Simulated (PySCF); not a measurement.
From computed data to an observable: dipole moment from atomic charges

B(H)2(Cl)(NH3) (BClH5N), SMILES BCl.N (of its parts, which are bonded in the computed structure), neutral, multiplicity 1. Atoms are numbered in the order given.

```xyz
8

B      0.8141    -0.4313     0.0000
H      1.4325    -0.5810     1.0162
H      1.4325    -0.5810    -1.0162
Cl    -0.1563     1.1689     0.0000
N     -0.3494    -1.5824     0.0000
H     -0.9419    -1.4797    -0.8209
H      0.0522    -2.5173     0.0000
H     -0.9419    -1.4797     0.8209
```

Geometry: B3LYP-D3(BJ)/def2-TZVP.

Charges (e) from PySCF with B3LYP/def2-TZVPD:

| atom | IAO | ESP fit |
|---|---|---|
| B1 | -0.150 | 0.335 |
| H2 | -0.021 | -0.155 |
| H3 | -0.021 | -0.155 |
| Cl4 | -0.272 | -0.359 |
| N5 | -0.444 | -0.721 |
| H6 | 0.304 | 0.347 |
| H7 | 0.301 | 0.362 |
| H8 | 0.304 | 0.347 |

The dipole moment of the full density is 6.02 D.

Task: What dipole moment does each set of point charges give, and which comes closer to that of the density?

Result: 
μ = Σ q r, and 1 e Å = 4.8032 D.
IAO: Σ q r = (-0.542, -1.184, 0.000) e Å, |μ| = 6.25 D.
ESP fit: Σ q r = (-0.498, -1.181, 0.000) e Å, |μ| = 6.16 D.
ESP fit comes closer in size. Point charges leave out the atoms' own dipoles (lone pairs, polarised bonds); fits to the potential absorb them, partitions of the density don't.
